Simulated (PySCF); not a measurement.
Ra(BH4)2 at several levels of theory

Computed with PySCF 2.14.0 (density fitting, no spin-orbit coupling) at the geometry relaxed with PBE0:

```xyz
11
Ra(BH4)2 (singlet; a saddle point, relaxed within its symmetry)
Ra    0.0000    0.0000   -0.1231
B     2.6069   -0.0029    1.0213
H     3.6892    0.0075    1.5698
H     1.8334   -0.8279    1.5671
H     2.6943   -0.3093   -0.1903
H     2.0543    1.1240    1.0869
B    -2.6069    0.0029    1.0213
H    -3.6892   -0.0075    1.5698
H    -1.8334    0.8279    1.5671
H    -2.6943    0.3093   -0.1903
H    -2.0543   -1.1240    1.0869
```

| level | basis | state | HOMO (eV) | gap (eV) | charge on Ra1 (e) | dipole about the centre of mass (D) | largest force component (eV/Å) |
| --- | --- | --- | --- | --- | --- | --- | --- |
| PBE0 | Ra CRENBL with ECP78, B def2-SVP, H def2-SVP | singlet | -7.96 | 5.95 | 1.27 | 6.84 | 0.01 |
| TPSSh | the same | singlet | -7.35 | 5.18 | 1.29 | 6.85 | 0.15 |
| PBE0 | Ra CRENBL with ECP78, B def2-TZVP, H def2-TZVP | singlet | -8.03 | 6.03 | 1.49 | 6.79 | 0.25 |

Charges are Mulliken's, which hang on the basis. The relaxation used the grid (50, 194), these runs (75, 302) or, all-electron (x2c bases, spin-free X2C Hamiltonian), (99, 590).

Problem. What does HF with Ra CRENBL with ECP78, B def2-SVP, H def2-SVP give here?

Solution. state singlet, HOMO (eV) -11.28, gap (eV) 10.82, charge on Ra1 (e) 1.52, dipole about the centre of mass (D) 7.35, largest force component (eV/Å) 0.50. Time: 2.4 s on 2 threads of Arm Neoverse V1 (shared host), from an already converged density.

In the first row's basis the gap widens with exact exchange: 5.2 to 5.9 eV for TPSSh, PBE0 (a fixed share); 10.8 eV for Hartree–Fock (rising or full at long range).
